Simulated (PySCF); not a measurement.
Species: C₆H₁₃S (charge -1).
Atom-mapped SMILES: `[CH3:1][CH:2]([CH3:3])[C:4]([CH3:5])([CH3:6])[S-:7]` (hydrogens: H8, H9, H10 on C1; H11 on C2; H12, H13, H14 on C3; H15, H16, H17 on C5; H18, H19, H20 on C6)

Structure used (PBE0-D3(BJ)/def2-SVP), in Å, numbered top down from 1:
```
atom  x, y, z in Å
C1    -1.7256    0.9827    0.5748
C2    -0.7676   -0.2030    0.5949
C3    -1.0985   -1.1707   -0.5439
C4     0.7264    0.2444    0.6688
C5     1.1133    1.0961   -0.5462
C6     1.6290   -0.9949    0.6946
S7     1.0119    1.2003    2.2062
H8    -1.3820    1.6957    1.3430
H9    -2.7619    0.6654    0.7869
H10   -1.7295    1.4851   -0.4088
H11   -0.9284   -0.7267    1.5547
H12   -2.1664   -1.4520   -0.5222
H13   -0.9046   -0.7133   -1.5300
H14   -0.5119   -2.1005   -0.4883
H15    0.9761    0.5698   -1.5151
H16    0.5330    2.0303   -0.5643
H17    2.1719    1.3830   -0.4531
H18    2.6612   -0.6723    0.8972
H19    1.6180   -1.5741   -0.2521
H20    1.3311   -1.6600    1.5215
```

Jobs on this species (20 atoms, 66 electrons) with PySCF (density fitting). Hardware of each: Arm Neoverse V2, one thread (shared host). Times come from a shared host and carry two figures at best.

| level and settings | work | basis functions | SCF cycles | wall time |
| --- | --- | --- | --- | --- |
| CAM-B3LYP/def2-SVPD | 6 singlets by full TDDFT, polarisability, dynamic polarisability | 251 | ? | ? |
| CAM-B3LYP/def2-SVPD, IEF-PCM water | 6 singlets by full TDDFT, polarisability | 251 | 12 | 55 s |
| PBE0/pcSseg-1, IEF-PCM water | shieldings | 191 | 12 | 29 s |
| CAM-B3LYP/def2-SVPD, IEF-PCM chloroform | 6 singlets by full TDDFT, polarisability | 251 | 12 | 52 s |
| PBE0/pcSseg-1, IEF-PCM chloroform | shieldings, charges and field gradients | 191 | 12 | 29 s |
| PBE0-D3(BJ)/def2-SVP, grid level 1 | geometry optimisation from a GFN2-xTB start | 167 | 32 | 62 s |

Q: Fill in the missing figures.

A: 
- CAM-B3LYP/def2-SVPD; 6 singlets by full TDDFT, polarisability, dynamic polarisability: 1.8 min, 12 SCF cycles

Q: What do all jobs in the table cost together?

A: About 5.6 min; the longest takes about 32 % of that, and about 3.7 times as long as the shortest.
